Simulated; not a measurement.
A set of 12 reactions (redistribution), with CCSD(T)/CBS values in kJ/mol:

```json
{"reaction": "`N[SiH2]BF` + `O=CO[SiH3]` → `FBO[SiH3]` + `N[SiH2]C=O`", "ΔE": "-143.2"}
{"reaction": "`C[NH][AlH2]` + `OBCO` → `C[NH][AlH][OH]` + `CBO`", "ΔE": "-238.6"}
{"reaction": "`CCB(N)O` + `[CH3][In]([OH])[OH]` → `CB(N)O` + `C[CH2][In]([OH])[OH]`", "ΔE": "-1.3"}
{"reaction": "`[SiH3][O][Mg][SH]` + `C[Te]B(O)O` → `OB(O)[Te][SiH3]` + `C[O][Mg][SH]`", "ΔE": "129.2"}
{"reaction": "`C[S][Al]([F])[Cl]` + `NB(N)O[SiH3]` → `C[S][Al]([NH2])[F]` + `NB(Cl)O[SiH3]`", "ΔE": "68.0"}
{"reaction": "`[F][Ge]([F])([I])[I]` + `[F][Hf]([F])([F])[F]` → `[F][Ge]([F])([F])[I]` + `[F][Hf]([F])([F])[I]`", "ΔE": "50.4"}
{"reaction": "`[OH][Ti]([OH])([OH])[OH]` + `CC1=CC(C(F)(F)F)=[O+][Ti-]([OH])([OH])([F])[O]1` → `CC1=CC(C(F)(F)F)=[O+][Ti-]([OH])([OH])([OH])[O]1` + `[OH][Ti]([OH])([OH])[F]`", "ΔE": "-3.8"}
{"reaction": "`N[SiH](N)[GeH3]` + `CB(N)[SiH3]` → `N[B]([SiH3])[GeH3]` + `C[SiH](N)N`", "ΔE": "5.0"}
{"reaction": "`[AlH2][SiH2][GeH3]` + `O[SiH2]O[SiH2]S` → `O[SiH2][O][AlH2]` + `S[SiH2][SiH2][GeH3]`", "ΔE": "-41.4"}
{"reaction": "`[NH]=[Ta]([NH2])([NH2])[OH]` + `C[N](C)[Zr]([Cl])([N](C)C)[N](C)C` → `[NH]=[Ta]([NH2])([NH2])[Cl]` + `C[N](C)[Zr]([OH])([N](C)C)[N](C)C`", "ΔE": "25.8"}
{"reaction": "`[NH]=[Ta]([NH2])([NH2])[OH]` + `[CH3][Mg][NH2]` → `[NH]=[Ta]([NH2])([NH2])[NH2]` + `[CH3][Mg][OH]`", "ΔE": "-8.9"}
{"reaction": "`[F][Hf]([F])([Cl])[Cl]` + `C#[C][GeH2][C]#C` → `C#[C][Hf]([F])([Cl])[Cl]` + `C#[C][GeH2][F]`", "ΔE": "105.0"}
```

Computed with an electronic-structure code on PBE0-D4/def2-TZVP structures; ΔE is electronic, products minus reactants. CCSD(T)/CBS is the MP2 limit (def2-TZVPP, def2-QZVPP) plus CCSD(T) − MP2 in def2-TZVPP, frozen cores. This one scheme is used for every species. Functionals use def2-TZVPP. Elements past krypton have def2 core potentials. For Ge, Hf, I, In, Mg, Ta, Te, Ti, Zr outer-core shells are correlated without core-valence functions, which leaves a few kJ/mol of doubt a bond. Scalar relativity is left out up to krypton. Each species was taken in one conformer, which may not be the lowest.

(1) Give the mean, mean absolute and largest difference (level minus CCSD(T)/CBS, kJ/mol) for: PBE-D4, r2SCAN-D4, PBE0-D4, ωB97X-V, PBE, r2SCAN, PBE0, HF/def2-TZVPP, MP2/def2-TZVPP, SCS-MP2/def2-TZVPP, CCSD/def2-TZVPP, CCSD(T)/def2-TZVPP, HF/def2-QZVPP, MP2/def2-QZVPP. (Best estimate.)

The largest T1 diagnostic in the set is 0.024, for `[OH][Ti]([OH])([OH])[OH]` (customary mark 0.02).

CCSD(T)/CBS is a level of theory with its own doubt, and the functionals carry their triple-zeta basis error, so these figures describe this set and don't rank the functionals.

## Answers

(1) Computed: 
```json
{"level": "PBE-D4", "mean": "3.0", "mean absolute": "8.5", "largest": "-27.4"}
{"level": "r2SCAN-D4", "mean": "1.3", "mean absolute": "3.3", "largest": "-11.7"}
{"level": "PBE0-D4", "mean": "2.3", "mean absolute": "6.1", "largest": "-22.8"}
{"level": "ωB97X-V", "mean": "2.4", "mean absolute": "4.4", "largest": "-11.6"}
{"level": "PBE", "mean": "2.7", "mean absolute": "8.4", "largest": "-26.4"}
{"level": "r2SCAN", "mean": "1.2", "mean absolute": "3.2", "largest": "-11.5"}
{"level": "PBE0", "mean": "2.1", "mean absolute": "5.9", "largest": "-21.9"}
{"level": "HF/def2-TZVPP", "mean": "-0.2", "mean absolute": "5.8", "largest": "-19.7"}
{"level": "MP2/def2-TZVPP", "mean": "-2.0", "mean absolute": "2.8", "largest": "-8.6"}
{"level": "SCS-MP2/def2-TZVPP", "mean": "-1.5", "mean absolute": "2.8", "largest": "-8.9"}
{"level": "CCSD/def2-TZVPP", "mean": "-0.1", "mean absolute": "2.1", "largest": "-10.3"}
{"level": "CCSD(T)/def2-TZVPP", "mean": "-0.1", "mean absolute": "2.6", "largest": "-10.0"}
{"level": "HF/def2-QZVPP", "mean": "-0.5", "mean absolute": "6.1", "largest": "-20.7"}
{"level": "MP2/def2-QZVPP", "mean": "-2.0", "mean absolute": "2.7", "largest": "-10.2"}
```

Wall-clock times of runs on species here (5 to 30 atoms): PBE-D4/def2-TZVPP single point (47 runs), 0.65 to 9.5 s each on 2 to 11 threads, plus one NVIDIA H100 GPU for 5 of the runs; r2SCAN-D4/def2-TZVPP single point (47 runs), 1.2 to 12 s each on 2 to 11 threads, plus one NVIDIA H100 GPU for 5 of the runs; wB97X-V/def2-TZVPP single point (47 runs), 2.2 to 28 s each on 2 to 11 threads, plus one NVIDIA H100 GPU for 5 of the runs; PBE0-D4/def2-TZVP relaxation (47 runs), 6 s to 4.9 min each on 2 to 11 threads, plus one NVIDIA H100 GPU for 5 of the runs; CCSD(T)/def2-QZVPP single point, 39 s on one NVIDIA H100 GPU, with 2 threads; PBE0-D4/def2-TZVP vibrational analysis (39 runs), 21 s to 5.7 min each on 2 to 4 threads, plus one NVIDIA H100 GPU for one of the runs. They ran on various AMD EPYC, Arm Neoverse and Intel Xeon processors (where recorded). Some hosts and some GPUs were shared, and the program was a development build.
